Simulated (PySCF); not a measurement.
The multiplicity was assumed; other spin states weren't computed. def2 core potentials replace the inner electrons of Mo.

Excitations are Tamm–Dancoff values on a coarser integration grid. The basis has no diffuse functions, so Rydberg states are missing or too high.

Cl2H9MoN3O (charge 0, multiplicity 1)

Calculation: TPSSh-D3(BJ)/def2-TZVP // PBE-D3(BJ)/def2-SVP run with PySCF.

```
Item                                                                   Result
-------------------------------------  --------------------------------------
HOMO                                                                 -4.03 eV
dipole moment                                                          5.63 D
LUMO                                                                 -1.42 eV
HOMO–LUMO gap                                                         2.61 eV
S1 excitation (TDA)                                                   1.84 eV
S1 oscillator strength                                                  0.001
T1 excitation (TDA)                                                   1.04 eV
S1–T1 gap (TDA)                                                       0.80 eV
charge on the central atom (Mulliken)                                  0.89 e
total energy                                                    -1233.9232 Ha
cost                                   about 80 core-minutes (a rough figure)
```

```xyz
16

Mo     0.4164     0.0156     0.3744
O      0.2299     0.0806     2.0481
Cl    -0.1927    -0.0846    -2.1526
Cl     2.7811     0.0046    -0.0546
N     -1.8759     0.0071     0.2905
H     -2.3482     0.8443     0.6594
H     -2.0328    -0.0327    -0.7325
H     -2.3444    -0.8015     0.7226
N      0.6164     2.1653    -0.1393
H      1.6304     2.3784    -0.1454
H      0.2818     2.2547    -1.1124
H      0.1363     2.8637     0.4432
N      0.6251    -2.1668     0.0300
H      0.2977    -2.3278    -0.9363
H      1.6388    -2.3796     0.0471
H      0.1402    -2.8210     0.6578
```
Charge 0, spin multiplicity 1.
